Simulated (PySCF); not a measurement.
Geometry:
| atom | x (Å) | y (Å) | z (Å) |
| --- | --- | --- | --- |
| Si1 | 2.300 | 1.026 | 0.031 |
| S2 | 1.418 | 0.041 | -1.664 |
| Si3 | 0.508 | -1.651 | -0.671 |
| Si4 | -1.083 | -0.882 | 0.872 |
| Ge5 | -2.208 | 0.952 | -0.156 |
| H6 | 3.074 | 2.174 | -0.517 |
| H7 | 3.205 | 0.098 | 0.773 |
| H8 | 1.251 | 1.523 | 0.970 |
| H9 | 1.554 | -2.525 | -0.054 |
| H10 | -0.180 | -2.403 | -1.762 |
| H11 | -2.052 | -1.979 | 1.189 |
| H12 | -0.430 | -0.450 | 2.147 |
| H13 | -3.467 | 1.327 | 0.648 |
| H14 | -2.631 | 0.556 | -1.582 |
| H15 | -1.282 | 2.177 | -0.231 |

Geometry: PBE0-D3(BJ)/def2-SVP; GIAO shifts from PySCF, gas phase, non-relativistic, averaged over equivalent atoms.

At PBE0/pcSseg-1 (187 basis functions, 55 s wall time on 1 thread of an Arm Neoverse N1, shared host):
```csv
atoms,δ (ppm)
Si3,-43.1
Si1,-51.3
Si4,-107.1
S2,-340.4
Ge5,-343.8
H9/H10,4.92
H6/H7/H8,4.58
H11/H12,3.68
H13/H14/H15,3.65
```

Referencing at the same level of theory: 29Si (σref 351.99), 1H (σref 31.27) vs TMS; 33S (σref 495.66) against CS2; 73Ge (σref 1330.28) against GeMe4.

Q: Estimate the result of repeating the calculation with HF/pcSseg-1.

A: 
```
      atoms  δ at HF/pcSseg-1  change
        Si3             -41.7    +1.4
        Si1             -49.2    +2.1
        Si4             -95.2   +11.9
         S2            -376.3   -35.9
        Ge5            -292.6   +51.2
     H9/H10              4.44   -0.48
   H6/H7/H8              4.19   -0.39
    H11/H12              3.31   -0.37
H13/H14/H15              3.43   -0.22
```

δ = σ(ref) − σ, references computed at the same level: 29Si (σref 393.43), 1H (σref 31.69) against TMS; 33S (σref 513.52) against CS2; 73Ge (σref 1497.88) against GeMe4.

The largest change is at Ge5 (germanium bonded to Si, 3 H). Cost: 187 basis functions, 31 s wall time on 1 thread of an Arm Neoverse N1, shared host.

Relativistic effects, spin–orbit coupling among them, are left out; they matter for Ge and for the light atoms bonded to it.
